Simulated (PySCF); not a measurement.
## Diatomic anions of F with the sixth-period p block

r²SCAN with double-zeta basis sets in PySCF, for the lowest determinant that a PBE0 search found; no spin–orbit coupling. De refers to high-spin ground-configuration atoms (the charge goes to the atom of lower measured ionisation energy or higher electron affinity, which is not always the lowest computed limit). A positive dipole points towards F; it is taken about the centre of mass and depends on that origin.

| M | basis | charged atom | state (unpaired electrons) | Re (Å) | ωe (cm⁻¹) | De (eV) | μ (D) |
| --- | --- | --- | --- | --- | --- | --- | --- |
| Pb | aug-cc-pVDZ-PP/aug-cc-pVDZ | F− | triplet (π ↑↑) | 2.178 | 403 | 2.64 | -3.08 |
| Bi | aug-cc-pVDZ-PP/aug-cc-pVDZ | F− | doublet (π ↑) | 2.144 | 441 | 1.59 | -2.70 |
| At | aug-cc-pVDZ-PP/aug-cc-pVDZ | F− | doublet (σ ↑) | 2.452 | 260 | 2.00 | -4.14 |

The shortest bond is that of BiF⁻ (2.144 Å), the longest that of AtF⁻ (2.452 Å). PbF⁻ is bound most strongly (2.64 eV) and BiF⁻ least (1.59 eV).

The state changes along the series, so neighbouring rows are not always alike in their bonding.

These are scalar-relativistic numbers at best; spin–orbit coupling would shift them, the dissociation energy most. For an ion De counts to the pair picked by the measured ionisation energies or electron affinities, which need not be the lowest pair at this level. The highest Kohn–Sham level is positive in some of these anions. Much of that is self-interaction error, but it also means that the finite basis helps to hold the extra electron. States were picked by a PBE0 search and need not be the measured ground states.
